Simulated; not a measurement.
Reaction (cleavage of the Ga–Si bond): `[SiH3][GaH][Cl]` + `NCN` → `NC[NH][GaH][Cl]` + SiH₄

Calculated with an electronic-structure code (gas phase, PBE0-D4/def2-TZVP geometries, no zero-point term in ΔE). CCSD(T)/CBS adds triple-zeta CCSD(T) − MP2 to the extrapolated MP2 energy (def2 sets, frozen cores). This one scheme is used for every species. DFT in def2-TZVPP. For Ga outer-core shells are correlated without core-valence functions, which leaves a few kJ/mol of doubt a bond. Scalar relativity is left out up to krypton. Each species was taken in one conformer, which may not be the lowest.

CCSD(T)/CBS gives -0.40 eV.

(1) Another level gave -0.35 eV. Which?
A. ωB97M-V/def2-TZVPP
B. SCS-MP2/def2-TZVPP
C. PBE0/def2-TZVPP
D. CCSD/def2-TZVPP

Largest T1 diagnostic among the species: 0.013.

Answers

(1) A. ωB97M-V -0.35, CCSD/def2-TZVPP -0.41, PBE0 -0.22, SCS-MP2/def2-TZVPP -0.50 eV.

In def2-TZVPP, CCSD(T) changes the Hartree–Fock value by −0.04 eV (the triples alone add −0.02 eV) and MP2 changes it by −0.12 eV. The D4 term adds −0.04 eV with B3LYP and −0.02 eV with PBE0; it sums over pairs of atoms, weighted by their polarisabilities, and B3LYP, whose exchange is more repulsive, gets the larger term.

B3LYP here is the variant with VWN-RPA as its local correlation; programs differ in this.

CCSD(T)/CBS has its own doubt, a few kJ/mol and more with outer-core shells, so smaller differences from it don't rank the levels.

Wall-clock times of runs on species here (5 to 11 atoms): PBE0-D4/def2-TZVPP single point (4 runs), 0.45 to 3.4 s each on 2 to 4 threads; PBE0-D4/def2-TZVP vibrational analysis (3 runs), 9 to 71 s each on 2 threads. They ran on various AMD EPYC and Arm Neoverse processors (where recorded). Some hosts were shared with other jobs. The program was a development build.
